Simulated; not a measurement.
Species: the lawrencium ion Lr40+. Configuration: [Kr] 4d10 4f14 5s2 5p1. Calculated with a radial shooting solver on a logarithmic mesh with Libxc functionals: scalar-relativistic Kohn-Sham, PBEsol, spin-polarised, spherical densities, finite nucleus; open shells are filled with parallel spins first (spin-orbit coupling, left out, can overturn this in heavy ions); Fermi nuclear charge, rms radius 5.95 fm (estimated from 0.836 A^(1/3) + 0.57 fm).

Unscreened Slater integrals over Kohn-Sham orbitals (cm^-1). They are taken over the spin-up orbitals.

integral,value
"F0(5p,5p)",364090
"F2(5p,5p)",194660
"F0(5p,5s)",379180
"G1(5p,5s)",247110
"F0(5p,4f)",443390
"F2(5p,4f)",149420
"G2(5p,4f)",43949
"G4(5p,4f)",42125
"F0(5p,4d)",439270
"F2(5p,4d)",155080
"G1(5p,4d)",43927
"G3(5p,4d)",45215
"F0(5s,5s)",397630
"F0(5s,4f)",474930
"G3(5s,4f)",55255
"F0(5s,4d)",470090
"G2(5s,4d)",59888
"F0(4f,4f)",712660
"F2(4f,4f)",376080
"F4(4f,4f)",245020
"F6(4f,4f)",179130
"F0(4f,4d)",684150
"F2(4f,4d)",340820
"F4(4f,4d)",221190
"G1(4f,4d)",358200
"G3(4f,4d)",243930
"G5(4f,4d)",178230
"F0(4d,4d)",669410
"F2(4d,4d)",341200
"F4(4d,4d)",231340

Derived for the open shells (J is the average intra-shell exchange parameter used in DFT+U). 5p: J = F2/5 = 38930 cm^-1.

The run behind this needed 0.23 s of wall time on one thread (processor not recorded).
